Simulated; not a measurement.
Reaction (cleavage of the Ga–Si bond): `[CH3][Ga]([F])[SiH3]` + CH₃OH → `C[O][Ga]([CH3])[F]` + SiH₄

Gas-phase electronic energies from the program, PBE0-D4/def2-TZVP geometries. CCSD(T)/CBS is the MP2 limit (def2-TZVPP, def2-QZVPP) plus CCSD(T) − MP2 in def2-TZVPP, frozen cores. This one scheme is used for every species. Functionals use def2-TZVPP. HSE06 is defined as in plane-wave codes. For Ga outer-core shells are correlated without core-valence functions, which leaves a few kJ/mol of doubt a bond. Scalar relativity is left out up to krypton. Each species was taken in one conformer, which may not be the lowest.

`[CH3][Ga]([F])[SiH3]`:

Cartesian coordinates in Å:
```
C -0.977 -1.707 0.413
Ga 0.005 -0.322 -0.562
F 0.296 -0.748 -2.257
Si 0.902 1.832 0.039
H -1.516 -2.347 -0.287
H -1.679 -1.273 1.127
H -0.272 -2.328 0.973
H 1.815 2.362 -1.006
H -0.218 2.794 0.234
H 1.644 1.737 1.327
```

CH₃OH:

Z-matrix (Å, degrees):
```
C
O 1 1.409
H 1 1.097 2 112.4
H 1 1.090 2 107.0 3 -118.5
H 1 1.097 2 112.4 3 123.0
H 2 0.959 1 108.5 3 -61.6
```

`C[O][Ga]([CH3])[F]`:

```xyz
11

C     0.979    1.705    0.067
O    -0.212    1.352    0.723
Ga   -0.980   -0.238    0.562
C    -0.405   -1.765   -0.494
F    -2.433   -0.308    1.540
H     0.813    2.595   -0.548
H     1.373    0.915   -0.588
H     1.755    1.943    0.803
H     0.177   -2.444    0.132
H    -1.278   -2.303   -0.863
H     0.213   -1.452   -1.335
```

SiH₄:

Cartesian coordinates in Å:
```
Si 0.000 0.000 0.000
H 0.653 -0.287 1.302
H -0.171 1.467 -0.155
H -1.329 -0.660 -0.043
H 0.847 -0.519 -1.104
```

```json
{"level": "r2SCANh", "ΔE (kcal/mol)": "-8.6"}
{"level": "HSE06", "ΔE (kcal/mol)": "-5.9"}
{"level": "SCS-MP2/def2-TZVPP", "ΔE (kcal/mol)": "-12.9"}
{"level": "CCSD(T)/def2-TZVPP", "ΔE (kcal/mol)": "-10.8"}
```

(1) What does CCSD(T)/CBS give? (Best estimate.)

Largest T1 diagnostic among the species: 0.014.

Results:

(1) The program gave: -9.4 kcal/mol. The listed levels differ from it by 0.8, 3.5, -3.5, -1.4 kcal/mol.

At CCSD(T), def2-SVP lies −4.0 kcal/mol from the extrapolated value and def2-TZVPP −1.4 kcal/mol. Leaving LDA and LC-ωPBE aside and taking each functional with its dispersion term where it has one, the values, not all of them listed here, spread over 5.0 kcal/mol, from B2PLYP to PBE-D4. LDA lies −1.0 kcal/mol from PBE without D4.

CCSD(T)/CBS has its own doubt, a few kJ/mol and more with outer-core shells, so smaller differences from it don't rank the levels.

Wall times of runs on species here (5 to 11 atoms): CCSD(T)/def2-SVP single point (4 runs), 0.15 to 6 s each on 2 to 4 threads, plus one NVIDIA H100 GPU for one of the runs; PBE0-D4/def2-TZVPP single point (4 runs), 0.45 to 6 s each on 2 to 4 threads; LC-wPBE/def2-TZVPP single point, 4.8 s on 2 threads; PBE0-D4/def2-TZVP relaxation (4 runs), 2 to 19 s each on 2 to 4 threads, plus one NVIDIA H100 GPU for one of the runs; MP2/def2-QZVPP single point (2 runs), 6 to 22 s each on 2 to 4 threads, plus one NVIDIA H100 GPU for one of the runs; PBE0-D4/def2-TZVP vibrational analysis (4 runs), 9 s to 2.2 min each on 2 to 4 threads, plus one NVIDIA H100 GPU for one of the runs. The processor was AMD EPYC 7R13 (where recorded). Some hosts and some GPUs were shared, so the times are rough. The program was a development build.
